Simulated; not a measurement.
Isolated molecules relaxed with PBE0-D4/def2-TZVP; ΔE leaves out vibrations. CCSD(T)/CBS is the MP2 limit (def2-TZVPP, def2-QZVPP) plus CCSD(T) − MP2 in def2-TZVPP, frozen cores. This one scheme is used for every species. Functionals use def2-TZVPP. B3LYP here is the variant with VWN-RPA as its local correlation; programs differ in this. One conformer a species, not always the lowest.

`N=[CH][AlH][F]` + silanol → `[F][AlH][O][SiH3]` + `C=N`  (ligand exchange at the Al–C bond)

```json
{"level": "LDA (SPW92)", "ΔE (kJ/mol)": "-161.6", "difference from CCSD(T)/CBS": "15.7"}
{"level": "PBE-D4", "ΔE (kJ/mol)": "-160.4", "difference from CCSD(T)/CBS": "16.9"}
{"level": "PBE0-D4", "ΔE (kJ/mol)": "-168.4", "difference from CCSD(T)/CBS": "8.9"}
{"level": "B3LYP-D4", "ΔE (kJ/mol)": "-177.3", "difference from CCSD(T)/CBS": "0.0"}
{"level": "CAM-B3LYP-D4", "ΔE (kJ/mol)": "-181.6", "difference from CCSD(T)/CBS": "-4.3"}
{"level": "BHLYP", "ΔE (kJ/mol)": "-186.2", "difference from CCSD(T)/CBS": "-8.9"}
{"level": "CAM-B3LYP", "ΔE (kJ/mol)": "-181.1", "difference from CCSD(T)/CBS": "-3.8"}
{"level": "LC-ωPBE", "ΔE (kJ/mol)": "-174.2", "difference from CCSD(T)/CBS": "3.1"}
{"level": "MP2/def2-SVP", "ΔE (kJ/mol)": "-188.7", "difference from CCSD(T)/CBS": "-11.4"}
{"level": "CCSD/def2-TZVPP", "ΔE (kJ/mol)": "-182.1", "difference from CCSD(T)/CBS": "-4.8"}
{"level": "CCSD(T)/CBS", "ΔE (kJ/mol)": "-177.3", "difference from CCSD(T)/CBS": "0"}
```

Largest T1 diagnostic among the species: 0.013.

Leaving LDA and LC-ωPBE aside and taking each functional with its dispersion term where it has one, the values, not all of them listed here, spread over 28.4 kJ/mol, from BHLYP-D4 to revPBE-D4. At CCSD(T), def2-SVP lies −8.0 kJ/mol from the extrapolated value and def2-TZVPP −1.3 kJ/mol. From BLYP to BHLYP (50 % exact exchange), in def2-TZVPP and without D4, ΔE moves by −15.2 kJ/mol.

CCSD(T)/CBS has its own doubt, a few kJ/mol and more with outer-core shells, so smaller differences from it don't rank the levels.

Wall-clock times of runs on species here (5 to 8 atoms): CCSD(T)/def2-SVP single point (4 runs), 0.4 to 6.5 s each; PBE-D4/def2-TZVPP single point (4 runs), 1.1 to 4.1 s each; CAM-B3LYP-D4/def2-TZVPP single point (4 runs), 1.1 to 6 s each; B3LYP-D4/def2-TZVPP single point (4 runs), 0.95 to 6.5 s each; PBE0-D4/def2-TZVP relaxation (4 runs), 6 to 35 s each; PBE0-D4/def2-TZVP vibrational analysis (4 runs), 11 s to 2.8 min each. They ran on 2 threads of AMD EPYC 7R13 or Intel Xeon at 2.5 GHz (where recorded). Some hosts were shared, and the program was a development build.
